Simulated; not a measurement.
Excited configurations of Fr IV: one electron is placed in a higher orbital outside [Hg] 6p3. The ground configuration is [Hg] 6p4. Method: scalar-relativistic Kohn-Sham, PBE, spin-unpolarised, spherical densities, finite nucleus; Fermi nuclear charge, rms radius 5.6951 fm; computed with a radial shooting solver on a logarithmic mesh with Libxc functionals. Excitation = E - E(ground); binding = E(ion) - E, where the ion is the core of charge +4; n* = 4/sqrt(2 binding) in atomic units, and the quantum defect is n - n*.

5f: excitation (eV) 20.327; binding (eV) 21.699; n* 3.167; quantum defect 1.833; eigenvalue (eV) -16.589; <r> (bohr) 2.160
6d: excitation (eV) 17.795; binding (eV) 24.231; n* 2.997; quantum defect 3.003; eigenvalue (eV) -20.469; <r> (bohr) 2.895
6f: excitation (eV) 29.839; binding (eV) 12.186; n* 4.227; quantum defect 1.773; eigenvalue (eV) -10.393; <r> (bohr) 5.316
7s: excitation (eV) 18.342; binding (eV) 23.684; n* 3.032; quantum defect 3.968; eigenvalue (eV) -20.801; <r> (bohr) 3.605
7p: excitation (eV) 23.312; binding (eV) 18.714; n* 3.411; quantum defect 3.589; eigenvalue (eV) -16.439; <r> (bohr) 4.323
7d: excitation (eV) 28.828; binding (eV) 13.198; n* 4.061; quantum defect 2.939; eigenvalue (eV) -11.594; <r> (bohr) 5.708
7f: excitation (eV) 33.854; binding (eV) 8.172; n* 5.161; quantum defect 1.839; eigenvalue (eV) -7.131; <r> (bohr) 8.746

The Delta-SCF ionisation energy is 42.026 eV (NIST Atomic Spectra Database: 39 eV, theoretical). Self-interaction in the functional shifts the binding energies and quantum defects, so they are the method's values and not measured ones. Spin polarisation and multiplet splitting are left out, so open shells lie too high by an amount that depends on their filling. Spin-orbit splitting is averaged out at the scalar-relativistic level.

Beside tabulated values, note that spin-unpolarised runs miss the spin-polarisation part of the exchange energy of open shells, and scalar-relativistic runs lack spin-orbit coupling.

Cost: 9 timed runs behind this took 0.17 to 0.19 s of wall time each (median 0.18 s), on one thread (processor not recorded).
